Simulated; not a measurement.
Reactions of BH$_{6}$NO$_{2}$Si (`N[SiH](O)BO`).

Gas-phase electronic energies from the program, PBE0-D4/def2-TZVP geometries. CCSD(T)/CBS is the MP2 limit (def2-TZVPP, def2-QZVPP) plus CCSD(T) − MP2 in def2-TZVPP, frozen cores. Functionals use def2-TZVPP. For Br, Ge, Se outer-core shells are correlated without core-valence functions, which leaves a few kJ/mol of doubt a bond. Scalar relativity is left out up to krypton. Each species was taken in one conformer, which may not be the lowest.

```
                                                             reaction  CCSD(T)/CBS(def2) (kcal/mol)
            `N[SiH](O)BO` + `CSS[SiH3]` → `N[SiH](O)S[SiH3]` + `CSBO`                             ?
                                       `N[SiH](O)BO` → `NB(O)O[SiH3]`                         -46.1
              `N[SiH](O)BO` + `BC(=C)Br` → `BC(=C)BO` + `N[SiH](O)Br`                         -50.3
  `N[SiH](O)BO` + `[F][GeH2][Cl]` → `OB[SiH](O)F` + `[NH2][GeH2][Cl]`                         -11.9
          `N[SiH](O)BO` + `N[SiH2]OCO` → `OBCO` + `N[SiH2]O[SiH](N)O`                         -54.7
  `N[SiH](O)BO` + `ClC[SiH2][SeH]` → `N[SiH](Cl)BO` + `OC[SiH2][SeH]`                             ?
                    `N[SiH](O)BO` + `CCCBr` → `C[SiH](N)O` + `OBCCBr`                             ?
`N[SiH](O)BO` + `N[SiH2]CS[SiH3]` → `N[SiH2][SiH](N)O` + `OBCS[SiH3]`                          -4.8
                      `N[SiH](O)BO` + `CCNC` → `C[SiH](O)BO` + `CNCN`                          20.4
`N[SiH](O)BO` + `N[SiH2]OC[SiH3]` → `N[SiH2]O[SiH](N)O` + `OBC[SiH3]`                         -73.5
```

Problem. Fill in the missing values. (Best estimate.)

Solution. The program gave: `N[SiH](O)BO` + `CSS[SiH3]` → `N[SiH](O)S[SiH3]` + `CSBO`: -49.7 kcal/mol; `N[SiH](O)BO` + `ClC[SiH2][SeH]` → `N[SiH](Cl)BO` + `OC[SiH2][SeH]`: +7.5 kcal/mol; `N[SiH](O)BO` + `CCCBr` → `C[SiH](N)O` + `OBCCBr`: -20.0 kcal/mol.

Largest T1 diagnostic: 0.013, for `OB[SiH](O)F`.

Wall-clock times of runs on species here (5 to 14 atoms): PBE0-D4/def2-TZVPP single point (28 runs), 1.4 to 6 s each on 2 to 4 threads, plus one NVIDIA H100 GPU for 2 of the runs; PBE0-D4/def2-TZVP vibrational analysis (19 runs), 28 s to 5.4 min each on 2 to 4 threads. They ran on various AMD EPYC, Arm Neoverse and Intel Xeon processors (where recorded). Some hosts and some GPUs were shared, so the times are rough. The program was a development build.
